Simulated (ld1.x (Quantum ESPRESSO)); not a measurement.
**Building the PAW potential for americium (LDA (PZ), scalar-relativistic).**

- Element: americium (Am)
- Generator: ld1.x (Quantum ESPRESSO) 7.5
- Type: PAW
- Functional: LDA (PZ)
- Relativity: scalar-relativistic
- Frozen core: [Xe] 4f14 5d10 5f6
- Valence charge: 11
- Reference configuration: 6s2 6p6 6d1.5 7s1.5 7p0
- Partial waves: 6s (bound): rcut 1.75, rcutus 2.30 bohr; 7s (bound): rcut 1.75, rcutus 2.30 bohr; 6p (bound): rcut 2.35, rcutus 2.50 bohr; 7p (bound, empty): rcut 2.35, rcutus 2.50 bohr; 6d (bound): rcut 3.25, rcutus 4.10 bohr; 6d channel at 0.15 Ry: rcut 3.25, rcutus 4.10 bohr
- Local potential: all-electron potential smoothed inside 2.75 bohr (lloc = -1)
- Core correction: a·sin(br)/r model core, default radius (ld1.x builds one for every PAW set, though the input has nlcc=.false.)
- Augmentation charge: PSQ, radius 1.65 bohr

All-electron outer shells of the reference configuration (LDA (PZ), scalar-relativistic, ld1.x):

| shell | level (eV) | outermost node (bohr) | outermost maximum (bohr) |
| --- | --- | --- | --- |
| 5d | -115.24 | 0.41 | 0.75 |
| 6s | -53.82 | 0.73 | 1.26 |
| 6p | -25.08 | 0.83 | 1.50 |
| 5f | -5.71 | 0.41 | 0.95 |
| 7s | -4.49 | 1.64 | 3.31 |
| 6d | -2.05 | 1.00 | 2.30 |
| 7p | -1.15 | 2.10 | 4.87 |

Does the generator finish with these settings?

No. ld1.x (Quantum ESPRESSO) 7.5 stopped with "new_paw_hamiltonian: negative rho": the spherical valence density built from the smooth waves and the augmentation charge turned negative at some radius.

Time and hardware: the run behind this lasted 0.28 s of wall time on one thread (processor not recorded).
